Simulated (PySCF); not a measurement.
**Computed properties of In(F)2(OH)(OH2) (F₂H₃InO₂), SMILES O.[F][In]([OH])[F] (of its parts, which are bonded in the computed structure), neutral, multiplicity 1**

In(F)2(OH)(OH2) (F₂H₃InO₂), SMILES O.[OH][In]([F])[F] (of its parts, which are bonded in the computed structure), neutral, multiplicity 1. Geometry optimised at r2SCAN-D4/def2-SVP. The structure was generated by enumeration; whether it is a known compound was not checked. The def2 effective core potentials stand for the cores of In; spin–orbit coupling is left out. One conformer was computed; it need not be the lowest. All values are computed for the isolated molecule unless a solvent is named; none is compared with measurement here.

**Structure.** All 18 harmonic modes at r2SCAN-D4/def2-SVP (PySCF) are real, so it is a minimum.

**Vibrations.** The strongest infrared lines (harmonic, unscaled, degenerate partners summed) lie at 542 cm⁻¹ (203 km/mol, H 82 %, O 14 %), 747 cm⁻¹ (155 km/mol, H 87 %, O 8 %), 3572 cm⁻¹ (141 km/mol, H 95 %). The softest mode is at 56 cm⁻¹ and the zero-point energy is 26.0 kcal/mol.

**Electronic structure.** B3LYP/def2-TZVP (PySCF) places the frontier levels at -8.78 and -2.55 eV, a gap of 6.23 eV, and gives a dipole moment of 3.23 D and a mean polarisability of 40.9 bohr³. PBE/def2-TZVP (PySCF) at the same geometry gives -7.29 and -3.10 eV, so its gap is 2.04 eV narrower. An orbital gap is neither the optical nor the fundamental gap.

**Excitations.** TDDFT-CAM-B3LYP/def2-SVPD (PySCF) has S1 at 5.42 eV (229 nm, f = 0.023, weak); the most intense of the 10 singlets computed lies at 6.47 eV (f = 0.15). T1 (TDA) is at 4.93 eV. TDDFT-PBE/def2-SVPD (PySCF) puts S1 at 4.36 eV. No vertical singlet excitation falls in the visible range (under 3.1 eV).
